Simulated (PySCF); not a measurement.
**SiGeBH5O4**

SiGeBH5O4 is a molecule drawn as a unit of a network glass or zeolite (built as: Ge Si B3, H ends, O bridges), neutral, singlet. The structure, one conformer, was relaxed in the gas phase by PBE0-D3(BJ)/def2-SVP. No frequency run checks that it is a minimum.

SMILES: OB1O[SiH2][O][GeH2][O]1

```
atom   x (Å)   y (Å)   z (Å)
  O1  -0.994  -2.338   1.230
  B2  -0.513  -1.224   0.621
  O3   0.452  -1.387  -0.336
 Si4   1.291  -0.296  -1.267
  O5   0.743   1.227  -0.882
 Ge6  -0.515   1.588   0.316
  O7  -1.007   0.009   0.983
  H8  -1.663  -2.107   1.881
  H9   1.029  -0.580  -2.702
 H10   2.740  -0.403  -0.954
 H11  -1.723   2.211  -0.391
 H12   0.091   2.423   1.448
```

Shieldings: GIAO PBE0/pcSseg-1. Shifts are against computed references at the same level: H TMS (σ 31.27 ppm), Si TMS (σ 352.0 ppm). Core levels by delta-SCF with SCAN, pcX-2 on the ionised atom and pcseg-1 elsewhere, spin-free X2C; from the vacuum level, for chosen atoms.

(1) Give the shieldings and core levels atom by atom.

(2) Which of O1, O3, O5, O7 holds its core electrons tightest, and by how much against the loosest?

(3) By CAM-B3LYP/def2-SVPD (TDDFT singlets, Tamm-Dancoff triplets, ionisation by delta-SCF), where does absorption start, and what does vertical ionisation take?

Results:

(1) 
```csv
atoms,bonded to,σ (ppm),δ (ppm),core level (eV)
O1,1 B + 1 H,233.2,-,1s 538.90
B2,3 O,84.1,-,1s 198.24
O3,1 B + 1 Si,226.5,-,1s 538.20
Si4,2 O + 2 H,380.4,-28.4,-
O5,1 Ge + 1 Si,273.8,-,1s 537.79
Ge6,2 O + 2 H,1341.9,-,-
O7,1 B + 1 Ge,234.0,-,1s 538.05
H8,1 O,28.18,3.08,-
H9 H10,1 Si,26.08,5.18,-
H11 H12,1 Ge,25.62,5.65,-
```

Values are those of this one static structure; atoms that internal rotation interchanges would show their mean in an NMR spectrum.

(2) O1 (bonded to 1 B + 1 H), by 1.11 eV over O5 (bonded to 1 Ge + 1 Si).

(3) The first singlet with intensity lies at 7.61 eV (f 0.023); what lies below it is dark. The lowest singlet lies at 7.36 eV (f 0.000), the strongest of the first 6 at 8.24 eV (f 0.053), the lowest triplet at 6.96 eV; vertical ionisation takes 10.85 eV.

Shieldings and excitations lack spin-orbit coupling, which matters at and next to atoms heavier than Zn.

The 3 runs behind this took 4.8 min in all, one thread each of Arm Neoverse V2 on a shared host, launched as `OMP_NUM_THREADS=1 python cluster_run.py task.json out`.
